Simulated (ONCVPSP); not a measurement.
chromium ONCV: all-electron and pseudo phase curves

Cr (Z = 24), optimised norm-conserving Vanderbilt (ONCV), made with ONCVPSP 4.0.1 (PBE, scalar-relativistic). Core [Ne], reference 3s2 3p6 3d5 4s1. Waves: 3s+4s: rc 1.60 bohr, ncon 4, nbas 7, qcut 10 1/bohr, 3 projectors, debl 2 Ha; 3p: rc 1.45 bohr, ncon 4, nbas 7, qcut 10.6 1/bohr, local; 3d: rc 2.10 bohr, ncon 4, nbas 9, qcut 7.7 1/bohr, 2 projectors, debl 3.8 Ha. Local part: the p channel. Core correction: Teter function, fcfact 2.75, rcfact 1.05.

The phase is arctan(r·R′/R) of the radial function R(r), unwrapped; energies in Ha, scanned from -4 to 5 Ha. A pole is an energy at which the radial function vanishes at the test radius. The pseudo phase is shifted by a multiple of π to meet the all-electron one at the reference energy, and phase errors are pseudo minus all-electron; the curves can meet again beyond the range given. Levels narrower than the energy grid can be missing from the lists of poles.

| channel | radius (bohr) | reference energy (Ha) | poles, all-electron | poles, pseudo | unbroken range about the reference energy with phases within 0.05 rad | phase error 1 Ha above the reference energy (rad) |
| --- | --- | --- | --- | --- | --- | --- |
| s | 1.62 | -0.15 | -2.41 | -2.41 | the whole range | +0.000 |
| p | 1.47 | -1.67 | -0.94 | -0.95 | below 1.3 | -0.004 |
| d | 2.13 | -0.11 | 0.14, 3.67 | 0.14, 3.67 | below 1.1 | +0.028 |

Phases in the s channel:

```
E (Ha)  all-electron  pseudo
 -3.98         1.108   1.108
 -3.74         1.022   1.022
 -3.50         0.857   0.857
 -3.26         0.446   0.447
 -3.02        -0.558  -0.558
 -2.78        -1.247  -1.247
 -2.54        -1.498  -1.498
 -2.30        -1.620  -1.620
 -2.06        -1.696  -1.696
 -1.82        -1.754  -1.754
 -1.58        -1.802  -1.802
 -1.34        -1.849  -1.849
 -1.10        -1.895  -1.895
 -0.86        -1.947  -1.947
 -0.62        -2.006  -2.006
 -0.38        -2.077  -2.077
 -0.14        -2.167  -2.167
  0.10        -2.285  -2.285
  0.34        -2.446  -2.446
  0.58        -2.667  -2.667
  0.82        -2.958  -2.958
  1.06        -3.295  -3.295
  1.30        -3.613  -3.613
  1.54        -3.865  -3.865
  1.78        -4.050  -4.050
  2.02        -4.183  -4.183
  2.26        -4.281  -4.281
  2.50        -4.355  -4.355
  2.74        -4.413  -4.413
  2.98        -4.460  -4.460
  3.22        -4.498  -4.498
  3.46        -4.529  -4.529
  3.70        -4.557  -4.557
  3.94        -4.580  -4.580
  4.18        -4.601  -4.601
  4.42        -4.620  -4.620
  4.66        -4.637  -4.637
  4.90        -4.652  -4.652
```

The ONCVPSP run behind this took 3.9 s of wall time on one thread (processor not recorded).
